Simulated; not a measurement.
Calculated with an electronic-structure code (gas phase, PBE0-D4/def2-TZVP geometries, no zero-point term in ΔE). CCSD(T)/CBS is the MP2 limit (def2-TZVPP, def2-QZVPP) plus CCSD(T) − MP2 in def2-TZVPP, frozen cores. This one scheme is used for every species. DFT in def2-TZVPP. Each species was taken in one conformer, which may not be the lowest.

`C[SiH](F)[O][AlH2]` + HCl → `[AlH2][Cl]` + `C[SiH](O)F`  (ligand exchange at the Al–O bond)

**Question.** Is it downhill or uphill in electronic energy at CCSD(T)/CBS, and by how much? (An estimate is asked.)

**Answer.** The program gave: Nearly level: ΔE = -1.8 kJ/mol.

**Question.** What do these levels give: PBE-D4, r2SCAN-D4, PBE0-D4, ωB97X-V, PBE, r2SCAN, MP2/def2-TZVPP, CCSD(T)/def2-TZVPP, HF/def2-QZVPP, SCS-MP2/def2-QZVPP, HF/CBS(def2), MP2/CBS(def2)? (Estimate.)

**Answer.** The calculation gave: PBE-D4 -8.1, r2SCAN-D4 -4.7, PBE0-D4 -7.9, ωB97X-V -3.7, PBE -10.6, r2SCAN -5.7, MP2/def2-TZVPP -0.3, CCSD(T)/def2-TZVPP 1.6, HF/def2-QZVPP -0.1, SCS-MP2/def2-QZVPP 0.9, HF/CBS(def2) 0.2, MP2/CBS(def2) -3.7 kJ/mol.

Largest T1 diagnostic among the species: 0.012.

The D4 term adds +3.9 kJ/mol with B3LYP and +2.4 kJ/mol with PBE0; it sums over pairs of atoms, weighted by their polarisabilities, and B3LYP, whose exchange is more repulsive, gets the larger term.

B3LYP here is the variant with VWN-RPA as its local correlation; programs differ in this.

Wall times of runs on species here (2 to 11 atoms): PBE-D4/def2-TZVPP single point (4 runs), 0.25 to 2.5 s each; CCSD(T)/def2-QZVPP single point (2 runs), 0.95 to 4.3 s each; wB97X-V/def2-TZVPP single point (4 runs), 0.6 to 7 s each; CCSD(T)/def2-TZVPP single point (4 runs), 0.25 s to 2 min each. They ran on 2 to 4 threads of Arm Neoverse V1 or Arm Neoverse V2 (where recorded). Some hosts were shared, and the program was a development build.
